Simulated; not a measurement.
Results of a calculation; reference values are marked as such.
Es2+, 97 electrons, occupied as [Rn] 5f11.

Level of theory: Dirac Kohn-Sham, HCTH/407, spin-unpolarised, spherical densities, point nucleus; open shells are shared between the two j in proportion to 2j + 1 (a radial shooting solver on a logarithmic mesh with Libxc functionals).

Energy parts (Ry):
total: -68045.8989
kinetic: 87553.9270
electron-nucleus: -179492.0887
Hartree: 25027.1280
exchange-correlation: -1134.8652

Orbitals (lengths in bohr, moments of r in powers of bohr; r(max) is where P^2 peaks):
| orbital | occ. | eigenvalue (Ry) | r(max) | <r^4> | <1/r> | <r> |
|---|---|---|---|---|---|---|
| 1s1/2 | 2 | -10212.88 | 0.007037 | 1.304e-07 | 141.9 | 0.01217 |
| 2s1/2 | 2 | -1964.479 | 0.04316 | 0.00001700 | 36.47 | 0.05021 |
| 2p1/2 | 2 | -1898.003 | 0.03012 | 9.511e-06 | 36.28 | 0.04023 |
| 2p3/2 | 4 | -1489.628 | 0.04002 | 0.00002058 | 24.82 | 0.05148 |
| 3s1/2 | 2 | -508.1749 | 0.1224 | 0.0006042 | 13.12 | 0.1313 |
| 3p1/2 | 2 | -478.1138 | 0.1128 | 0.0005058 | 12.99 | 0.1228 |
| 3p3/2 | 4 | -382.1479 | 0.1323 | 0.0008856 | 9.942 | 0.1429 |
| 3d3/2 | 4 | -336.3196 | 0.1011 | 0.0005488 | 9.850 | 0.1227 |
| 3d5/2 | 6 | -317.7419 | 0.1061 | 0.0006406 | 9.288 | 0.1285 |
| 4s1/2 | 2 | -135.6273 | 0.2715 | 0.01181 | 5.625 | 0.2834 |
| 4p1/2 | 2 | -121.8249 | 0.2669 | 0.01181 | 5.504 | 0.2806 |
| 4p3/2 | 4 | -95.85097 | 0.3038 | 0.01943 | 4.458 | 0.3191 |
| 4d3/2 | 4 | -74.44693 | 0.2904 | 0.01948 | 4.287 | 0.3129 |
| 4d5/2 | 6 | -69.81038 | 0.3006 | 0.02221 | 4.089 | 0.3240 |
| 4f5/2 | 6 | -41.55997 | 0.2511 | 0.02089 | 3.850 | 0.3070 |
| 4f7/2 | 8 | -40.27807 | 0.2555 | 0.02224 | 3.775 | 0.3123 |
| 5s1/2 | 2 | -31.83525 | 0.5533 | 0.1944 | 2.548 | 0.5774 |
| 5p1/2 | 2 | -26.18949 | 0.5652 | 0.2258 | 2.432 | 0.5955 |
| 5p3/2 | 4 | -19.50963 | 0.6391 | 0.3769 | 2.031 | 0.6768 |
| 5d3/2 | 4 | -11.34478 | 0.6775 | 0.5864 | 1.813 | 0.7414 |
| 5d5/2 | 6 | -10.35458 | 0.7007 | 0.6822 | 1.733 | 0.7694 |
| 5f5/2 | 4.71429 | -1.50406 | 0.8365 | 5.221 | 1.205 | 1.115 |
| 5f7/2 | 6.28571 | -1.36962 | 0.8543 | 6.309 | 1.166 | 1.156 |
| 6s1/2 | 2 | -5.35327 | 1.163 | 4.781 | 1.057 | 1.275 |
| 6p1/2 | 2 | -3.68721 | 1.262 | 7.763 | 0.9355 | 1.422 |
| 6p3/2 | 4 | -2.65561 | 1.479 | 15.87 | 0.7620 | 1.691 |
| 6d3/2 | 0 | -1.00250 | 2.043 | 101.7 | 0.4880 | 2.592 |
| 6d5/2 | 0 | -0.94518 | 2.161 | 123.0 | 0.4603 | 2.729 |
| 7s1/2 | 0 | -1.15390 | 2.985 | 196.9 | 0.3837 | 3.257 |
| 7p1/2 | 0 | -0.83919 | 3.463 | 373.2 | 0.3264 | 3.806 |
| 7p3/2 | 0 | -0.71071 | 3.879 | 611.0 | 0.2914 | 4.294 |

The highest occupied level is 5f7/2 at -18.635 eV. For comparison, the ionisation energy in NIST's Atomic Spectra Database is 22.7 eV (semi-empirical). In exact Kohn-Sham theory the highest level is minus the ionisation energy, but local and semilocal functionals leave it too shallow, through self-interaction and a potential that decays too fast; potentials with the right tail come closer. The density falls to 0.001 e/bohr^3 at r = 3.55 bohr.

Beside tabulated values, note that spin-unpolarised runs miss the spin-polarisation part of the exchange energy of open shells.

Cost: the calculation behind this took 0.25 s (wall time) on one thread (processor not recorded).
